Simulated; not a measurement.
Species: Cm88+. Configuration: [He] 2s2 2p4. All-electron calculation, scalar-relativistic Kohn-Sham, LDA (Slater exchange, VWN5 correlation), spin-polarised, spherical densities, finite nucleus; open shells are filled with parallel spins first (spin-orbit coupling, left out, can overturn this in heavy ions); Fermi nuclear charge, rms radius 5.8153 fm. Program: a radial shooting solver on a logarithmic mesh with Libxc functionals.

Radial electron density D(r) = 4 pi r^2 rho(r):

r (bohr),D(r) (e/bohr),spin D(r)
0.0007966,19.99,-0.000162
0.0008839,22.84,0.000378
0.0009808,26.03,0.00122
0.001097,29.90,0.00261
0.001217,33.91,0.00455
0.001351,38.36,0.00737
0.001499,43.26,0.0114
0.001663,48.63,0.0172
0.00186,54.93,0.0262
0.002064,61.25,0.0380
0.00229,68.00,0.0546
0.002541,75.11,0.0777
0.002842,83.10,0.113
0.003154,90.70,0.158
0.0035,98.33,0.220
0.003883,105.8,0.305
0.004309,112.9,0.421
0.004819,119.9,0.592
0.005348,125.5,0.809
0.005934,129.9,1.10
0.006584,132.9,1.48
0.007364,134.2,2.03
0.008171,133.6,2.71
0.009067,131.1,3.58
0.01006,126.8,4.69
0.01116,121.1,6.09
0.01249,113.8,7.97
0.01385,106.7,10.1
0.01537,99.99,12.7
0.01706,94.60,15.6
0.01908,91.08,19.2
0.02117,90.53,22.8
0.02349,92.75,26.6
0.02607,97.44,30.2
0.02892,103.7,33.5
0.03235,110.8,36.3
0.0359,115.9,37.8
0.03983,117.9,38.0
0.0442,115.5,36.7
0.04943,107.4,33.7
0.05485,95.13,29.5
0.06086,79.43,24.5
0.06753,62.15,19.2
0.07494,45.26,14.0
0.08382,29.44,9.19
0.093,18.04,5.70
0.1032,10.03,3.22
0.1145,5.020,1.64
0.1281,2.088,0.700
0.1421,0.8084,0.278
0.1577,0.2710,0.0956
0.175,0.07754,0.0281
0.1942,0.01862,0.00695
0.2172,0.003223,0.00124
0.241,0.0005057,0.000200

D(r) has 2 maxima, at r = 0.00748, 0.0398 bohr, and minima at 0.0205 bohr, inside which lie 2.08 electrons.

Time and hardware: the run behind this took 0.08 s of wall time on one thread (processor not recorded).
